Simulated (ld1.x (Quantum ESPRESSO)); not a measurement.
**Configuration tests for lawrencium (Lr) (PAW)**

```json
{"Element": "Lr", "Generator": "ld1.x (Quantum ESPRESSO) 7.5", "Type": "PAW", "Functional": "PBE", "Relativity": "fully relativistic", "Frozen core": "[Xe] 4f14 5d10", "Valence charge": "25", "Reference configuration": "5f14 6s2 6p6 6d0 7s1.75 7p1.25", "Partial waves": "6s (bound): rcut 1.26, rcutus 1.70 bohr; 7s (bound): rcut 1.26, rcutus 1.70 bohr; 6p (bound): rcut 2.04, rcutus 2.28 bohr; 7p (bound): rcut 2.04, rcutus 2.28 bohr; 6d (bound, empty): rcut 1.86, rcutus 2.50 bohr; 6d channel at 0.15 Ry: rcut 1.86, rcutus 2.50 bohr; 5f (bound): rcut 1.32, rcutus 1.44 bohr; 5f channel at -0.75 Ry: rcut 1.32, rcutus 1.44 bohr", "Local potential": "all-electron potential smoothed inside 1.66 bohr (lloc = -2)", "Core correction": "a·sin(br)/r model core, default radius (ld1.x builds one for every PAW set, though the input has nlcc=.false.)", "Augmentation charge": "BG, radius 1.10 bohr"}
```

Open shells are filled in proportion to 2j + 1 (rel_dist='average').

Energies are relative to the spin-unpolarised reference configuration 5f14 6s2 6p6 6d0 7s1.75 7p1.25; without spin polarisation the order of configurations can differ from experiment. Not all tests gave a result: test run stopped at test 6 of 7 (negative rho).

(1) Give the all-electron excitation energy and the error of the potential for: 5f14 6s2 6p6 6d0 7s2 7p1; 5f14 6s2 6p6 6d0 7s2 7p0; 5f14 6s2 6p6 6d0 7s1 7p0; 5f14 6s2 6p6 6d0 7s0 7p3; 5f14 6s2 6p5 6d0 7s2 7p1.

The ghost test of this file was not conclusive.

Answers

(1)

| valence configuration | charge | ΔE all-electron (eV) | error AE − PS (meV) |
| --- | --- | --- | --- |
| 5f14 6s2 6p6 6d0 7s2 7p1 | 0 | -1.141 | -0.3 |
| 5f14 6s2 6p6 6d0 7s2 7p0 | +1 | 2.867 | -12 |
| 5f14 6s2 6p6 6d0 7s1 7p0 | +2 | 17.685 | -35 |
| 5f14 6s2 6p6 6d0 7s0 7p3 | 0 | 8.533 | -18 |
| 5f14 6s2 6p5 6d0 7s2 7p1 | +1 | 38.686 | -113 |

The calculation behind this took 6.7 s on one thread (processor not recorded).
